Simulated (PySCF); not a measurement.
Geometries of 2 isomers of C3H8N2Si, from PySCF, PBE0-D3(BJ)/def2-SVP geometry optimisation, gas phase. One conformer each, no zero-point energy, no frequencies.

Question: Which is lower in electronic energy at this level?
A.
```xyz
14
angstrom
C     -2.742    0.221    0.134
N     -1.430   -0.100   -0.352
C     -0.547    0.811   -0.405
Si     1.199    0.373   -0.978
C      2.291    0.103    0.557
N      3.338    0.753    0.876
H     -3.485   -0.029   -0.640
H     -2.973   -0.422    0.999
H     -2.866    1.282    0.428
H     -0.780    1.850   -0.072
H      1.807    1.509   -1.741
H      1.149   -0.862   -1.811
H      1.977   -0.695    1.259
H      3.550    1.470    0.170
```
B.
```xyz
14
angstrom
C     -2.629    0.853   -0.194
C     -2.253   -0.089    0.678
C     -0.863   -0.574    0.775
N      0.084   -0.129    0.058
Si     1.751   -0.639    0.106
N      2.735    0.743    0.397
H     -3.661    1.204   -0.254
H     -1.885    1.289   -0.869
H     -2.980   -0.541    1.361
H     -0.709   -1.370    1.538
H      2.054   -1.604    1.217
H      1.982   -1.323   -1.207
H      2.771    1.515   -0.258
H      3.595    0.654    0.923
```

Answer: B. That is `C=C/C=N/[SiH2]N`, 37.4 kcal/mol below the other.

```
              SMILES                         atoms numbered as above      E (Eh)  relative (kcal/mol)  relative (kJ/mol)  dipole (D)
     C=C/C=N/[SiH2]N     [CH2:1]=[CH:2]/[CH:3]=[N:4]/[SiH2:5][NH2:6]  -517.48080                  0.0                0.0        0.68
[H]/N=C\[SiH2]/C=N/C  [H]/[N:6]=[CH:5]\[SiH2:4]/[CH:3]=[N:2]/[CH3:1]  -517.42121                 37.4              156.4        2.43
```

As drawn, the lower has a C=C bond outside aromatic rings, which the higher lacks; the higher has an Si–C bond, which the lower lacks.

Of two timed runs behind this (PBE0-D3(BJ)/def2-SVP geometry optimisation; inputs of 14 atoms), the shorter took 24 s of wall time and the longer 91 s, on one thread of Arm Neoverse V1 or Arm Neoverse V2. The hosts were shared, so the times are rough.
